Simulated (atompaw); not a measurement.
# Plane-wave convergence, PAW (atompaw) potential for actinium

Ac (Z = 89), PAW, made with atompaw 4.2.0.5 (PBEsol, scalar-relativistic). Core [Xe] 4f14 5d10, reference 6s2 6p6 6d1 7s2 7p0. Waves: 6s (bound): rc 2.45 bohr; 7s (bound): rc 3.00 bohr; 6p (bound): rc 2.65 bohr; 7p (bound, empty): rc 3.00 bohr; 6d (bound): rc 3.00 bohr; 6d channel at 0.15 Ry: rc 3.00 bohr; 5f channel at 0.15 Ry: rc 3.00 bohr; 5f channel at 2.25 Ry: rc 3.00 bohr. Local part: bessel scheme, radius 2.80 bohr. Core correction: smooth core density matched at 2.30 bohr. Augmentation charge: gaussian compensation charge, radius 2.85 bohr; PAW radius 3.00 bohr; waves and projectors: custom rrkj gramschmidtortho.

The pseudo-atom Hamiltonian at the reference potential is diagonalised in spherical Bessel functions j_l(qr) that vanish at 20 bohr, with q² up to the cutoff. All-electron valence levels (Ry): 6s -2.9876, 7s -0.2921, 6p -1.4802, 7p -0.0856, 6d -0.1668.

Problem. How do the lowest levels (Ry) of each channel move with the cutoff, and are there ghosts?

Solution.

| cutoff (Ry) | s #1 | s #2 | s #3 | p #1 | p #2 | d #1 | f #1 | f #2 | Σ f·Δε (mRy) |
| --- | --- | --- | --- | --- | --- | --- | --- | --- | --- |
| 8 | -2.9854 | -0.2846 | 0.0031 | -1.4732 | -0.0765 | -0.1641 | 0.0909 | 0.1973 | 64.7 |
| 10 | -2.9872 | -0.2909 | 0.0020 | -1.4786 | -0.0808 | -0.1664 | 0.0858 | 0.1178 | 13.7 |
| 12 | -2.9872 | -0.2919 | 0.0018 | -1.4799 | -0.0842 | -0.1668 | 0.0256 | 0.0938 | 3.2 |
| 15 | -2.9873 | -0.2919 | 0.0018 | -1.4800 | -0.0854 | -0.1668 | 0.0058 | 0.0933 | 2.3 |
| 18 | -2.9875 | -0.2921 | 0.0018 | -1.4801 | -0.0854 | -0.1668 | 0.0050 | 0.0933 | 1.0 |
| 21 | -2.9875 | -0.2921 | 0.0018 | -1.4802 | -0.0855 | -0.1668 | 0.0050 | 0.0933 | 0.4 |
| 25 | -2.9875 | -0.2921 | 0.0018 | -1.4802 | -0.0855 | -0.1668 | 0.0048 | 0.0932 | 0.3 |
| 400 | -2.9876 | -0.2921 | 0.0018 | -1.4803 | -0.0855 | -0.1669 | 0.0047 | 0.0932 | 0.0 |

Result: no extra level below or beside the all-electron valence levels (s, p, d, f tested); 10 mRy is reached at 12 Ry and 1 mRy at 18 Ry.

The atompaw run behind this took 46 s of wall time on one thread (processor not recorded).
